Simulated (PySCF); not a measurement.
The aim was a calculation of C$_{2}$H$_{9}$AlN$_{2}$O, singlet, geometry from GFN2-xTB (such geometries of metal compounds can be far from the true shape) with CASSCF(6,4)/STO-3G in PySCF.

PySCF was given this input:
```python
from pyscf import gto, scf, mcscf
import numpy

mol = gto.Mole()
mol.atom = '''
    Al   -0.474606   -0.182649   -0.609359
    O    -0.863990   -1.739344   -0.955922
    H    -1.036614   -2.659264   -1.083733
    N    -1.122285    1.135197   -1.613737
    H    -1.729113    0.954591   -2.399934
    H    -0.969499    2.126794   -1.527196
    N     0.608100    0.179373    0.788566
    C     1.194575   -0.814634    1.661909
    C     0.988797    1.523942    1.157202
    H     2.291563   -0.771540    1.632402
    H     0.880299   -0.663119    2.703202
    H     0.876704   -1.806373    1.343440
    H     0.665812    1.762982    2.179253
    H     2.077914    1.656678    1.110194
    H     0.523790    2.230596    0.472949
'''
mol.basis = 'sto-3g'
mol.charge = 0
mol.spin = 0
mol.verbose = 4
mol.build()

mf = scf.RHF(mol)
mf.kernel()
mc = mcscf.CASSCF(mf, 6, 4)
mc.fix_spin_(ss=0.0)
mc.kernel()
occ = numpy.linalg.eigvalsh(mc.fcisolver.make_rdm1(mc.ci, mc.ncas, mc.nelecas))[::-1]
ss = mc.fcisolver.spin_square(mc.ci, mc.ncas, mc.nelecas)[0]
print('natural occupations', occ.round(4), ' <S^2>', round(ss, 4))
```

Output, abridged:

```
macro iter  32 (  3 JK    1 micro), CASSCF E = -500.495309364705  dE = -6.61729473e-07  S^2 = 0.0000000
               |grad[o]|=0.000115  |grad[c]|=0.000757  |ddm|=0.000179  |maxRot[o]|=0.00252
macro iter  33 (  3 JK    1 micro), CASSCF E = -500.495309924000  dE = -5.59295074e-07  S^2 = 0.0000000
               |grad[o]|=9.52e-05  |grad[c]|=0.000699  |ddm|=0.000158  |maxRot[o]|=0.00223
macro iter  34 (  3 JK    1 micro), CASSCF E = -500.495310396531  dE = -4.72531383e-07  S^2 = 0.0000000
               |grad[o]|=9.5e-05  |grad[c]|=0.000644  |ddm|=0.000154  |maxRot[o]|=0.00252
macro iter  35 (  3 JK    1 micro), CASSCF E = -500.495310802657  dE = -4.06125537e-07  S^2 = 0.0000000
               |grad[o]|=7.98e-05  |grad[c]|=0.000598  |ddm|=0.00014  |maxRot[o]|=0.00244
macro iter  36 (  3 JK    1 micro), CASSCF E = -500.495311158852  dE = -3.56195301e-07  S^2 = 0.0000000
               |grad[o]|=7.68e-05  |grad[c]|=0.000561  |ddm|=0.000133  |maxRot[o]|=0.00234
macro iter  37 (  3 JK    1 micro), CASSCF E = -500.495311476410  dE = -3.17558374e-07  S^2 = 0.0000000
               |grad[o]|=7.05e-05  |grad[c]|=0.000531  |ddm|=0.000124  |maxRot[o]|=0.00216
macro iter  38 (  3 JK    1 micro), CASSCF E = -500.495311763296  dE = -2.86886063e-07  S^2 = 0.0000000
               |grad[o]|=6.78e-05  |grad[c]|=0.000505  |ddm|=0.000119  |maxRot[o]|=0.00199
macro iter  39 (  3 JK    1 micro), CASSCF E = -500.495312026183  dE = -2.62886829e-07  S^2 = 0.0000000
               |grad[o]|=6.42e-05  |grad[c]|=0.000484  |ddm|=0.000114  |maxRot[o]|=0.00183
macro iter  40 (  3 JK    1 micro), CASSCF E = -500.495312270546  dE = -2.44362752e-07  S^2 = 0.0000000
               |grad[o]|=6.21e-05  |grad[c]|=0.000467  |ddm|=0.000111  |maxRot[o]|=0.00165
macro iter  41 (  3 JK    1 micro), CASSCF E = -500.495312500813  dE = -2.30267062e-07  S^2 = 0.0000000
               |grad[o]|=5.99e-05  |grad[c]|=0.000454  |ddm|=0.000107  |maxRot[o]|=0.00155
macro iter  42 (  3 JK    1 micro), CASSCF E = -500.495312720649  dE = -2.19835954e-07  S^2 = 0.0000000
               |grad[o]|=5.87e-05  |grad[c]|=0.000444  |ddm|=0.000105  |maxRot[o]|=0.00143
macro iter  43 (  3 JK    1 micro), CASSCF E = -500.495312933178  dE = -2.12528619e-07  S^2 = 0.0000000
               |grad[o]|=5.75e-05  |grad[c]|=0.000437  |ddm|=0.000104  |maxRot[o]|=0.00137
macro iter  44 (  3 JK    1 micro), CASSCF E = -500.495313140571  dE = -2.07393839e-07  S^2 = 0.0000000
               |grad[o]|=5.68e-05  |grad[c]|=0.000433  |ddm|=5.63e-05  |maxRot[o]|=0.00136
macro iter  45 (  3 JK    1 micro), CASSCF E = -500.495313338248  dE = -1.97676400e-07  S^2 = 0.0000000
               |grad[o]|=5.33e-05  |grad[c]|=0.000432  |ddm|=6.08e-05  |maxRot[o]|=0.0013
macro iter  46 (  3 JK    1 micro), CASSCF E = -500.495313535311  dE = -1.97062775e-07  S^2 = 0.0000000
               |grad[o]|=5.31e-05  |grad[c]|=0.000432  |ddm|=6.59e-05  |maxRot[o]|=0.0013
macro iter  47 (  3 JK    1 micro), CASSCF E = -500.495313736314  dE = -2.01002990e-07  S^2 = 0.0000000
               |grad[o]|=5.4e-05  |grad[c]|=0.000435  |ddm|=0.000115  |maxRot[o]|=0.00131
macro iter  48 (  3 JK    1 micro), CASSCF E = -500.495313951170  dE = -2.14856357e-07  S^2 = 0.0000000
               |grad[o]|=5.89e-05  |grad[c]|=0.000441  |ddm|=0.000111  |maxRot[o]|=0.00139
macro iter  49 (  3 JK    1 micro), CASSCF E = -500.495314175156  dE = -2.23986092e-07  S^2 = 0.0000000
               |grad[o]|=5.88e-05  |grad[c]|=0.000451  |ddm|=0.000108  |maxRot[o]|=0.00142
macro iter  50 (  3 JK    1 micro), CASSCF E = -500.495314410886  dE = -2.35730511e-07  S^2 = 0.0000000
               |grad[o]|=6e-05  |grad[c]|=0.000464  |ddm|=0.000111  |maxRot[o]|=0.00145
1-step CASSCF not converged,  50 macro (631 JK 134 micro) steps
CASSCF canonicalization
Density matrix diagonal elements [1.98037165e+00 1.98456567e+00 1.27470052e-02 8.64738972e-04
 6.05128582e-03 1.53996528e-02]
CASSCF energy = -500.495314410886
CASCI E = -500.495314410886  E(CI) = -5.12734115262168  S^2 = 0.0000000
natural occupations [1.9850e+00 1.9804e+00 1.8600e-02 1.2900e-02 2.7000e-03 5.0000e-04]  <S^2> 0.0
```

### Question
Why isn't this the intended calculation, and what should change?

### Answer
The numbers of orbitals and electrons are swapped; PySCF takes orbitals first. The run doesn't converge: `1-step CASSCF not converged,  50 macro (631 JK 134 micro) steps`. Mend: CASSCF(mf, 4, 6).
```diff
 mf.kernel()
-mc = mcscf.CASSCF(mf, 6, 4)
+mc = mcscf.CASSCF(mf, 4, 6)
 mc.fix_spin_(ss=0.0)
```
The mended run converges to -500.47371 Eh.
